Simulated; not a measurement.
Ru(dmbd)(CO)3 (C9H10O3Ru). The state is a triplet with charge 0. Geometry PBE-D4/def2-SVP; atoms count from 1.

| atom | x (Å) | y (Å) | z (Å) |
| --- | --- | --- | --- |
| Ru1 | 0.788 | 1.391 | -0.252 |
| C2 | -0.487 | 0.227 | -1.645 |
| C3 | -0.743 | -0.813 | -0.641 |
| C4 | -0.455 | -2.243 | -0.983 |
| C5 | -0.982 | -0.367 | 0.680 |
| C6 | -0.938 | -1.301 | 1.861 |
| C7 | -1.138 | 1.054 | 0.905 |
| H8 | -0.081 | -0.140 | -2.603 |
| H9 | -0.991 | -2.538 | -1.909 |
| H10 | 0.632 | -2.376 | -1.198 |
| H11 | -0.728 | -2.954 | -0.181 |
| H12 | -1.896 | -1.859 | 1.948 |
| H13 | -0.803 | -0.738 | 2.803 |
| H14 | -0.127 | -2.052 | 1.784 |
| H15 | -1.227 | 1.389 | 1.951 |
| H16 | -1.298 | 0.966 | -1.819 |
| H17 | -1.761 | 1.639 | 0.202 |
| C18 | 1.350 | 2.680 | 1.040 |
| O19 | 1.640 | 3.473 | 1.838 |
| C20 | 1.692 | 2.202 | -1.697 |
| O21 | 2.250 | 2.680 | -2.600 |
| C22 | 2.150 | 0.124 | 0.165 |
| O23 | 3.154 | -0.444 | 0.349 |

In the def2 sets Ru takes a core potential; there is no spin–orbit coupling. At PBE0-D4/def2-SVP a singlet of charge 0 lies 2.33 eV below the triplet, each at its own geometry.

Estimate the Mulliken populations from the PBE0/def2-SVP orbitals of the program.


```json
{"atom": "Ru1", "charge (e)": "-0.49", "spin (α − β)": "0.68", "d electrons": "7.16"}
{"atom": "C2", "charge (e)": "-0.07", "spin (α − β)": "0.14", "d electrons": "–"}
{"atom": "C3", "charge (e)": "-0.17", "spin (α − β)": "0.37", "d electrons": "–"}
{"atom": "C4", "charge (e)": "-0.01", "spin (α − β)": "-0.04", "d electrons": "–"}
{"atom": "C5", "charge (e)": "-0.17", "spin (α − β)": "0.04", "d electrons": "–"}
{"atom": "C6", "charge (e)": "0.00", "spin (α − β)": "0.00", "d electrons": "–"}
{"atom": "C7", "charge (e)": "-0.08", "spin (α − β)": "0.34", "d electrons": "–"}
{"atom": "H8", "charge (e)": "0.06", "spin (α − β)": "-0.01", "d electrons": "–"}
{"atom": "H9", "charge (e)": "0.06", "spin (α − β)": "0.01", "d electrons": "–"}
{"atom": "H10", "charge (e)": "0.07", "spin (α − β)": "0.03", "d electrons": "–"}
{"atom": "H11", "charge (e)": "0.05", "spin (α − β)": "0.00", "d electrons": "–"}
{"atom": "H12", "charge (e)": "0.07", "spin (α − β)": "0.01", "d electrons": "–"}
{"atom": "H13", "charge (e)": "0.06", "spin (α − β)": "0.00", "d electrons": "–"}
{"atom": "H14", "charge (e)": "0.07", "spin (α − β)": "0.00", "d electrons": "–"}
{"atom": "H15", "charge (e)": "0.06", "spin (α − β)": "-0.02", "d electrons": "–"}
{"atom": "H16", "charge (e)": "0.08", "spin (α − β)": "0.03", "d electrons": "–"}
{"atom": "H17", "charge (e)": "0.09", "spin (α − β)": "0.00", "d electrons": "–"}
{"atom": "C18", "charge (e)": "0.22", "spin (α − β)": "0.04", "d electrons": "–"}
{"atom": "O19", "charge (e)": "-0.06", "spin (α − β)": "0.03", "d electrons": "–"}
{"atom": "C20", "charge (e)": "0.20", "spin (α − β)": "0.08", "d electrons": "–"}
{"atom": "O21", "charge (e)": "-0.07", "spin (α − β)": "0.05", "d electrons": "–"}
{"atom": "C22", "charge (e)": "0.13", "spin (α − β)": "0.20", "d electrons": "–"}
{"atom": "O23", "charge (e)": "-0.10", "spin (α − β)": "0.03", "d electrons": "–"}
```
Mulliken values depend strongly on the basis.

Where does the spin sit?

Summed by element: Ru 0.68, C 1.16, H 0.05, O 0.11, of 2 unpaired in all. Largest on single atoms: Ru1 0.68, C3 0.37, C7 0.34.

And the Mayer bond orders between heavy atoms (over 0.3)?

Ru1–C2 0.63 (2.22 Å); Ru1–C7 0.50 (2.27 Å); Ru1–C18 1.14 (1.91 Å); Ru1–C20 1.20 (1.89 Å); Ru1–C22 1.14 (1.91 Å); C2–C3 1.18 (1.47 Å); C3–C4 1.11 (1.50 Å); C3–C5 1.39 (1.41 Å); C5–C6 1.09 (1.51 Å); C5–C7 1.27 (1.45 Å); C18–O19 2.35 (1.16 Å); C20–O21 2.34 (1.16 Å); C22–O23 2.30 (1.17 Å).
